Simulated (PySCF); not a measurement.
Input for PySCF:
```python
from pyscf import gto, scf, dft

mol = gto.Mole()
mol.atom = '''
    C    -0.586976    1.209356    0.590904
    C    -0.008740    0.088029   -0.263518
    C     1.438712   -0.293058    0.021830
    N    -0.855916   -1.003974   -0.396140
    H     0.044677    2.091622    0.547727
    H    -0.641650    0.874418    1.627980
    H    -1.592098    1.487150    0.279473
    H     0.061085    0.567211   -1.280054
    H     1.813157   -1.038464   -0.677162
    H     1.503866   -0.716871    1.025242
    H     2.083351    0.579576   -0.024996
    H    -0.491597   -1.924164   -0.600700
    H    -1.847355   -0.918624   -0.219828
'''
mol.basis = 'def2-svp'
mol.charge = 1
mol.spin = 1
mol.verbose = 4
mol.build()

mf = dft.UKS(mol)
mf.xc = 'camb3lyp'
mf.kernel()
```

Problem. What does this run give for the HOMO energy, <S^2>, nuclear repulsion energy, Mulliken (on the basis functions themselves) charges in atom order?

Solution. 
HOMO energy: -15.87 eV
<S^2>: 0.755
nuclear repulsion energy: 136.2865 Eh
Mulliken (on the basis functions themselves) charges in atom order: C1 0.00, C2 -0.17, C3 0.00, N4 0.10, H5 0.09, H6 0.08, H7 0.07, H8 0.17, H9 0.07, H10 0.08, H11 0.09, H12 0.21, H13 0.21

These values belong to the state on which the SCF converged, which isn't shown to be the lowest.
